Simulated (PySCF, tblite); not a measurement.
Species: C₄H₁₀O₂Si.
Bonds: C1–C2, C2–C3, C3–C4, C4–O5 (double), C4–O6, O6–Si7. Hydrogens: H8, H9, H10 on C1; H11, H12 on C2; H13, H14 on C3; H15, H16, H17 on Si7.

Computed with GFN2-xTB (tblite), gas phase: nudged elastic band of 9 images (0 to 8), spring 0.2 eV/Å², climbing image at the end, force threshold 0.05 eV/Å. The top image wasn't refined or checked by frequencies; at this threshold it can lie a kcal/mol or more above the true saddle point of the method.

Path: rotation about C4–O6 (carbonyl carbon, oxygen singly bound to a carbonyl carbon), followed by the dihedral C3–C4–O6–Si7.

Image 0 (start, dihedral 180°):
```
atom  x, y, z in Å
C1     -2.949   -0.181   -0.019
C2     -1.574   -0.629    0.459
C3     -0.476    0.286   -0.074
C4      0.901   -0.125    0.381
O5      1.154   -1.063    1.087
O6      1.846    0.681   -0.093
Si7     3.464    0.488    0.234
H8     -3.000   -0.196   -1.106
H9     -3.163    0.830    0.321
H10    -3.720   -0.842    0.369
H11    -1.540   -0.628    1.550
H12    -1.379   -1.650    0.129
H13    -0.474    0.293   -1.167
H14    -0.637    1.317    0.253
H15     3.907   -0.802   -0.280
H16     3.680    0.601    1.671
H17     3.950    1.629   -0.530
```

Image 8 (end, +0.148 eV, dihedral 0°):
```
atom  x, y, z in Å
C1     -2.503   -0.561   -0.455
C2     -1.560   -0.378    0.727
C3     -0.147   -0.036    0.264
C4      0.805    0.150    1.421
O5      0.502    0.046    2.574
O6      2.059    0.451    1.075
Si7     2.926    0.696   -0.289
H8     -2.159   -1.368   -1.098
H9     -2.558    0.350   -1.046
H10    -3.504   -0.804   -0.107
H11    -1.923    0.419    1.377
H12    -1.525   -1.291    1.323
H13     0.253   -0.830   -0.373
H14    -0.145    0.886   -0.323
H15     2.348    1.812   -1.038
H16     2.887   -0.513   -1.113
H17     4.237    0.982    0.264
```

Q: What do the inner images look like?

A: 
Image 1: +0.023 eV, dihedral -163°
```
atom  x, y, z in Å
C1     -2.922   -0.251   -0.117
C2     -1.579   -0.588    0.515
C3     -0.479    0.338    0.006
C4      0.877   -0.008    0.566
O5      1.104   -0.889    1.349
O6      1.834    0.773    0.072
Si7     3.456    0.440    0.153
H8     -2.869   -0.344   -1.200
H9     -3.214    0.769    0.124
H10    -3.693   -0.924    0.247
H11    -1.644   -0.503    1.601
H12    -1.307   -1.620    0.286
H13    -0.399    0.278   -1.084
H14    -0.696    1.380    0.253
H15     3.676   -0.734   -0.687
H16     3.899    0.212    1.521
H17     3.948    1.683   -0.423
```

Image 2: +0.076 eV, dihedral -144°
```
atom  x, y, z in Å
C1     -2.865   -0.306   -0.214
C2     -1.581   -0.560    0.563
C3     -0.460    0.359    0.089
C4      0.849    0.086    0.784
O5      1.020   -0.700    1.672
O6      1.834    0.826    0.270
Si7     3.413    0.409    0.051
H8     -2.707   -0.475   -1.278
H9     -3.198    0.720   -0.077
H10    -3.654   -0.972    0.125
H11    -1.748   -0.401    1.629
H12    -1.266   -1.597    0.435
H13    -0.282    0.228   -0.982
H14    -0.720    1.409    0.243
H15     3.393   -0.553   -1.052
H16     4.021   -0.172    1.239
H17     3.944    1.713   -0.314
```

Image 3: +0.142 eV, dihedral -119°
```
atom  x, y, z in Å
C1     -2.777   -0.350   -0.302
C2     -1.566   -0.538    0.602
C3     -0.410    0.352    0.163
C4      0.828    0.160    1.000
O5      0.923   -0.539    1.966
O6      1.853    0.880    0.523
Si7     3.309    0.397   -0.051
H8     -2.525   -0.595   -1.332
H9     -3.120    0.681   -0.270
H10    -3.592   -0.995    0.014
H11    -1.828   -0.303    1.635
H12    -1.241   -1.580    0.578
H13    -0.127    0.138   -0.872
H14    -0.689    1.408    0.205
H15     3.018   -0.293   -1.312
H16     3.994   -0.502    0.869
H17     3.944    1.691   -0.232
```

Image 4: +0.186 eV, dihedral -90°
```
atom  x, y, z in Å
C1     -2.671   -0.386   -0.379
C2     -1.544   -0.515    0.637
C3     -0.337    0.323    0.228
C4      0.813    0.200    1.194
O5      0.795   -0.394    2.231
O6      1.902    0.862    0.771
Si7     3.169    0.406   -0.151
H8     -2.340   -0.716   -1.361
H9     -2.998    0.648   -0.458
H10    -3.522   -0.993   -0.082
H11    -1.886   -0.193    1.621
H12    -1.238   -1.559    0.724
H13     0.031    0.019   -0.756
H14    -0.603    1.381    0.157
H15     2.644    0.035   -1.470
H16     3.841   -0.742    0.447
H17     3.937    1.637   -0.169
```

Image 5 (top): +0.197 eV, dihedral -61°
```
atom  x, y, z in Å
C1     -2.571   -0.421   -0.437
C2     -1.536   -0.487    0.679
C3     -0.267    0.260    0.283
C4      0.805    0.209    1.343
O5      0.668   -0.231    2.446
O6      1.967    0.749    0.949
Si7     3.041    0.443   -0.240
H8     -2.171   -0.854   -1.353
H9     -2.848    0.611   -0.641
H10    -3.467   -0.970   -0.162
H11    -1.941   -0.054    1.594
H12    -1.285   -1.527    0.893
H13     0.149   -0.158   -0.636
H14    -0.485    1.314    0.090
H15     2.374    0.472   -1.546
H16     3.592   -0.890   -0.009
H17     3.968    1.546   -0.071
```

Image 6: +0.186 eV, dihedral -35°
```
atom  x, y, z in Å
C1     -2.487   -0.455   -0.477
C2     -1.536   -0.459    0.714
C3     -0.202    0.166    0.322
C4      0.810    0.206    1.440
O5      0.594   -0.086    2.580
O6      2.018    0.638    1.058
Si7     2.926    0.506   -0.295
H8     -2.050   -0.997   -1.313
H9     -2.687    0.565   -0.800
H10    -3.431   -0.925   -0.219
H11    -1.970    0.094    1.547
H12    -1.367   -1.482    1.053
H13     0.241   -0.388   -0.509
H14    -0.349    1.197   -0.014
H15     2.187    0.952   -1.481
H16     3.262   -0.908   -0.439
H17     4.035    1.388    0.017
```

Image 7: +0.177 eV, dihedral -13°
```
atom  x, y, z in Å
C1     -2.416   -0.501   -0.508
C2     -1.544   -0.420    0.740
C3     -0.151    0.062    0.356
C4      0.822    0.185    1.500
O5      0.564    0.016    2.656
O6      2.058    0.531    1.116
Si7     2.832    0.590   -0.326
H8     -1.976   -1.183   -1.233
H9     -2.503    0.479   -0.974
H10    -3.414   -0.856   -0.265
H11    -1.984    0.266    1.465
H12    -1.474   -1.400    1.214
H13     0.291   -0.620   -0.376
H14    -0.213    1.048   -0.114
H15     2.092    1.431   -1.270
H16     2.901   -0.775   -0.851
H17     4.111    1.158    0.052
```

The largest changes of bonds and angles from start to top: O6–Si7 1.662 → 1.631 Å, C4–O6 1.330 → 1.341 Å, Si7–H15 1.458 → 1.468 Å, Si7–H17 1.456 → 1.451 Å, C4–O6–Si7 123.4 → 135.2°, O6–Si7–H17 97.5 → 101.1°, H15–Si7–H16 111.7 → 109.3°. GFN2-xTB torsional profiles can miss by a kcal/mol or more and can put conformers in the wrong order.

Q: What do single points at PBE0/pcSseg-1 (PySCF, no dispersion term) give on some images?

A: 
| image | GFN2-xTB E (eV) | DFT E (eV) | HOMO (eV) | LUMO (eV) | dipole (D) |
| --- | --- | --- | --- | --- | --- |
| 0 | 0.000 | 0.000 | -8.13 | 0.14 | 1.65 |
| 2 | 0.076 | 0.162 | -8.07 | 0.09 | 1.99 |
| 5 | 0.197 | 0.358 | -8.03 | -0.03 | 3.35 |
| 6 | 0.186 | 0.330 | -8.00 | 0.01 | 3.66 |
| 8 | 0.148 | 0.290 | -7.99 | 0.00 | 3.74 |

Energies count from image 0 at each level. At the GFN2-xTB top the DFT energy is 8.2 kcal/mol against 4.5; the geometries weren't optimised at the DFT level.

What follows is the cost of the whole band run. The run took about 16 s of CPU time (one thread, shared machine).
